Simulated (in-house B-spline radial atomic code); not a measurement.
Whole-atom quantities along the 33-electron series, configuration [Ar] 3d10 4s2 4p3. Breit and QED terms are first order and not part of the total energy; the density at the nucleus is averaged over the nuclear charge. Computed with an all-electron radial atomic-structure program (B-spline basis): Dirac-Hartree-Fock, average of the configuration, finite nuclei.

For ions that NIST doesn't list, the configuration is carried over from the isoelectronic series.

```csv
ion,Z,E/Z² (Eh),Σ<r²> (bohr²),n(0)/Z³ (bohr⁻³),Lamb diamagnetic shielding (ppm),repulsion over attraction,Breit energy (eV),vacuum polarisation (eV),Dirac less non-relativistic energy (Eh)
Fm67+,100,-3.0842,0.73852,10.462,13484.4,0.058146,1272.07,-361.01,-3527.27
Md68+,101,-3.0986,0.71819,11.043,13735.4,0.057332,1319.17,-384.8,-3704.49
No69+,102,-3.1131,0.69858,11.664,13992.8,0.056525,1367.77,-410.25,-3889.67
Lr70+,103,-3.1279,0.67964,12.264,14256,0.055728,1417.88,-437.18,-4082.68
Rf71+,104,-3.1429,0.66134,12.969,14527,0.054934,1469.66,-466.29,-4284.86
Db72+,105,-3.1583,0.64365,13.724,14805.4,0.054146,1523.13,-497.47,-4496.16
Sg73+,106,-3.1738,0.62655,14.533,15091.6,0.053363,1578.36,-530.87,-4717
Bh74+,107,-3.1897,0.61001,15.4,15386.2,0.052585,1635.42,-566.69,-4947.83
Hs75+,108,?,?,?,?,?,?,?,?
Mt76+,109,-3.2224,0.57851,17.246,16001,0.051046,1755.24,-645.91,-5440.62
Ds77+,110,?,?,?,?,?,?,?,?
Rg78+,111,-3.2564,0.54896,19.399,16655.5,0.049521,1883.41,-737.4,-5979.52
Cn79+,112,-3.2739,0.53487,20.585,16998.8,0.048764,1950.83,-788.26,-6267.48
Fl81+,114,-3.3103,0.50796,23.248,17721.7,0.047257,2092.98,-901.98,-6883.95
Mc82+,115,?,?,?,?,?,?,?,?
Lv83+,116,-3.3485,0.48262,26.381,18498.7,0.045757,2245.73,-1034.28,-7559.49
Ts84+,117,-3.3684,0.47051,28.147,18909.7,0.045009,2326.44,-1108.44,-7921.36
Og85+,118,-3.3888,0.45874,30.055,19337,0.044262,2410.24,-1188.52,-8300.35
```

Task: Fill in the row of Hs75+.

Result: E/Z² (Eh): -3.2059; Σ<r²> (bohr²): 0.594; n(0)/Z³ (bohr⁻³): 16.36; Lamb diamagnetic shielding (ppm): 15690; repulsion over attraction: 0.05181; Breit energy (eV): 1694.42; vacuum polarisation (eV): -605.29; Dirac less non-relativistic energy (Eh): -5189.39.

Task: Fill in the row of Ds77+.

Result: E/Z² (Eh): -3.2392; Σ<r²> (bohr²): 0.5635; n(0)/Z³ (bohr⁻³): 18.242; Lamb diamagnetic shielding (ppm): 16322.4; repulsion over attraction: 0.050284; Breit energy (eV): 1818.19; vacuum polarisation (eV): -689.76; Dirac less non-relativistic energy (Eh): -5703.66.

Task: Fill in the row of Mc82+.

Result: E/Z² (Eh): -3.3292; Σ<r²> (bohr²): 0.4951; n(0)/Z³ (bohr⁻³): 24.794; Lamb diamagnetic shielding (ppm): 18103.7; repulsion over attraction: 0.046505; Breit energy (eV): 2168.02; vacuum polarisation (eV): -965.92; Dirac less non-relativistic energy (Eh): -7214.4.

Task: With what power of Z does the column «Dirac less non-relativistic energy (Eh)» change over this range?

Result: A fit of the logarithm of its size against log Z from Z = 100 to 118 has slope 5.17. An unscreened hydrogenic electron would give 4 at low Z; screening makes the apparent power larger near the neutral end, and relativity raises it again at high Z.

Time and hardware: 36 timed runs behind this needed 0.04 to 1 s of wall time each (median 0.18 s), on one thread (processor not recorded).
